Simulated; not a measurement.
Problem. The mean radii <r> (bohr) of the occupied orbitals of an atom or ion are listed with their occupations. Calculated with a radial shooting solver on a logarithmic mesh with Libxc functionals: Dirac Kohn-Sham, PBE, spin-unpolarised, spherical densities, point nucleus.

orbital  occ.      <r>
1s1/2       2  0.01138
2s1/2       2  0.04689
2p1/2       2  0.03730
2p3/2       4  0.04918
3s1/2       2   0.1231
3p1/2       2   0.1149
3p3/2       4   0.1361
3d3/2       4   0.1165
3d5/2       6   0.1225
4s1/2       2   0.2651
4p1/2       2   0.2619
4p3/2       4   0.3018
4d3/2       4   0.2947
4d5/2       6   0.3059
4f5/2       6   0.2873
4f7/2       8   0.2926
5s1/2       2   0.5347
5p1/2       2   0.5494
5p3/2       4   0.6317
5d3/2       4   0.6838
5d5/2       6   0.7109
6s1/2       2    1.152
6p1/2       2    1.266
6p3/2       4    1.523
5f5/2       6   0.9297
5f7/2       6   0.9561
7s1/2       2    3.131
6d3/2       2    2.339
7p1/2       1    4.116

Name the element and its charge. Open shells, if any, fill j = l - 1/2 first.

Solution. Z = 103, lawrencium, charge 0: Lr in [Rn] 5f12 6d2 7s2 7p1. The 1s radius gives Z: for a bare nucleus <r> = (2 gamma + 1)/(2Z) with gamma = sqrt(1 - (Z/c)^2), 0.01126 bohr for Z = 103, and screening makes it slightly larger (0.01138 here). The occupations add up to 103, and the charge is Z minus that.

The run behind this took 0.33 s on one thread (processor not recorded).
